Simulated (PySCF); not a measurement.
Finite-field polarisability of I⁺ (iodine, charge +1)

[Kr] 4d10 5s2 5p4, high-spin 3P determinant. Calculation: PySCF 2.14, in ANO-RCC-VTZP (7s6p4d2f1g, 68 functions); scalar relativity by spin-free X2C-1e. Frozen: [Kr] 4d10. Energy changes in a uniform field (μhartree):

| axis | F (au) | HF | MP2 | CCSD | CCSD(T) |
| --- | --- | --- | --- | --- | --- |
| x | 0.0035 | -99.397 | -98.670 | -98.490 | -98.395 |
| x | 0.007 | -397.598 | -394.692 | -393.972 | -393.591 |
| y | 0.0035 | -102.557 | -101.946 | -101.473 | -101.444 |
| y | 0.007 | -410.256 | -407.811 | -405.916 | -405.799 |

By symmetry the remaining axis equals x.

**Question.** Derive α along x at CCSD(T) from the two fields.

**Answer.** With ΔE = −αF²/2 − γF⁴/24, α = −(16 ΔE(F) − ΔE(2F))/(6F²) = 16.06 bohr³.

**Question.** And the mean polarisability at each level?

**Answer.** The components xx, yy, zz at CCSD(T) are 16.06, 16.56, 16.06, the third axis being equal by symmetry to one of the two computed. Means: HF 16.40, MP2 16.29, CCSD 16.24, CCSD(T) 16.23 bohr³.

The basis has no added diffuse functions, which lowers α.
